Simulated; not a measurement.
`O[As]1CCO1` from Hartree–Fock to CCSD(T)

```csv
atom,x (Å),y (Å),z (Å)
O1,-1.5075,0.7254,1.2651
As2,-0.2680,-0.5703,1.2999
C3,0.9349,0.3636,0.0571
C4,0.2549,-0.4377,-1.0584
O5,-0.5351,-1.3655,-0.3025
H6,-2.2137,0.5182,1.8836
H7,0.7926,1.4423,0.0354
H8,1.9855,0.1197,0.2121
H9,0.9461,-0.9829,-1.7080
H10,-0.3898,0.1871,-1.6843
```

Charge 0, multiplicity 1. Correlated methods include outer-core shells of As, which these sets cover unevenly. Scalar relativity is left out up to krypton. The geometry is a stationary point of PBE0-D4/def2-TZVP. It is one conformer, not always the lowest. Frozen core, restricted reference, the Gaussian-basis code of the program.

```
     basis      HF (Eh)  MP2 corr.
  def2-SVP  -2462.09420   -0.87812
def2-TZVPP  -2462.66312   -1.08083
def2-QZVPP  -2462.71978   -1.42312
```

(1) Estimate the CCSD correlation energy and the (T) correction in each basis where they were run (hartree).

Answers

(1) 
```
     basis  CCSD corr.       (T)
  def2-SVP    -0.90662  -0.02707
def2-TZVPP    -1.09781  -0.04566
```

Wall-clock times of runs on this molecule (10 atoms): PBE0-D4/def2-SVP single point, 1.9 s; PBE0-D4/def2-QZVPP single point, 11 s; PBE0-D4/def2-TZVP relaxation, 54 s; CCSD(T)/def2-TZVPP single point, 4 min. They ran on 4 threads of AMD EPYC 7R43. The hosts were shared, so the times are rough. The program was a development build.
